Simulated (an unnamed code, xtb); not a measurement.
System: MgO (charge +1, doublet). SMILES: [O]=[Mg+]

Atoms: Mg1, O2. Bonds: Mg1-O2.

Optimised bond lengths (Å) and angles (degrees) at several levels: GFN-FF with xtb; GFN1-xTB with xtb; wB97X-V/def2-TZVP with the unnamed code.

| coordinate | GFN-FF | GFN1-xTB | wB97X-V/def2-TZVP |
|---|---|---|---|
| Mg1-O2 | ___ | 1.714 | 1.818 |

Question: Complete the blanks.

Answer: 
- Mg1-O2, GFN-FF: 1.913
